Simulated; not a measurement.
The numbers below are computed, except where a source is named.
Isoelectronic series with 34 electrons, all held in the configuration [Ar] 3d10 4s2 4p4, which need not be the ground one along the series. Level of theory: scalar-relativistic Kohn-Sham, PBE, spin-polarised, spherical densities, finite nucleus; open shells are filled with parallel spins first (spin-orbit coupling, left out, can overturn this in heavy ions); Fermi nuclear charge, rms radius of each element as measured or else 0.836 A^(1/3) + 0.57 fm (a radial shooting solver on a logarithmic mesh with Libxc functionals). Total energies (hartree) and orbital eigenvalues (eV) (* marks an orbital that is empty in some or all of the ions):

| ion | E (hartree) | 4d down* | 4d up* | 4p down | 4p up | 4s down | 4s up |
|---|---|---|---|---|---|---|---|
| Am61+ | -27251.4588 | -3801.279 | -3813.242 | -4173.148 | -4185.876 | -4612.842 | -4625.495 |
| Cm62+ | -27947.1640 | -3919.081 | -3931.221 | -4302.142 | -4315.058 | -4762.778 | -4775.602 |
| Bk63+ | -28654.4893 | -4038.716 | -4051.033 | -4433.283 | -4446.385 | -4915.786 | -4928.780 |
| Cf64+ | -29373.9745 | -4160.185 | -4172.680 | -4566.579 | -4579.870 | -5071.976 | -5085.139 |
| Es65+ | -30106.2196 | -4283.491 | -4296.165 | -4702.042 | -4715.522 | -5231.473 | -5244.804 |
| Fm66+ | -30851.0735 | -4408.639 | -4421.493 | -4839.687 | -4853.357 | -5394.280 | -5407.779 |
| Md67+ | -31609.2965 | -4535.630 | -4548.665 | -4979.525 | -4993.385 | -5560.552 | -5574.217 |
| No68+ | -32380.9347 | -4664.469 | -4677.686 | -5121.570 | -5135.622 | -5730.329 | -5744.159 |
| Lr69+ | -33165.7755 | -4795.163 | -4808.563 | -5265.840 | -5280.084 | -5903.602 | -5917.596 |
| Rf70+ | -33965.0922 | -4927.711 | -4941.295 | -5412.343 | -5426.780 | -6080.625 | -6094.781 |
| Db71+ | -34778.7475 | -5062.118 | -5075.888 | -5561.095 | -5575.727 | -6261.406 | -6275.723 |
| Sg72+ | -35607.0822 | -5198.390 | -5212.346 | -5712.113 | -5726.940 | -6446.040 | -6460.516 |
| Bh73+ | -36450.4547 | -5336.529 | -5350.673 | -5865.410 | -5880.433 | -6634.626 | -6649.259 |
| Hs74+ | -37309.5108 | -5476.539 | -5490.872 | -6020.999 | -6036.220 | -6827.317 | -6842.105 |

Time and hardware: 14 timed runs behind this took 0.16 to 0.18 s of wall time each (median 0.17 s), on one thread (processor not recorded).
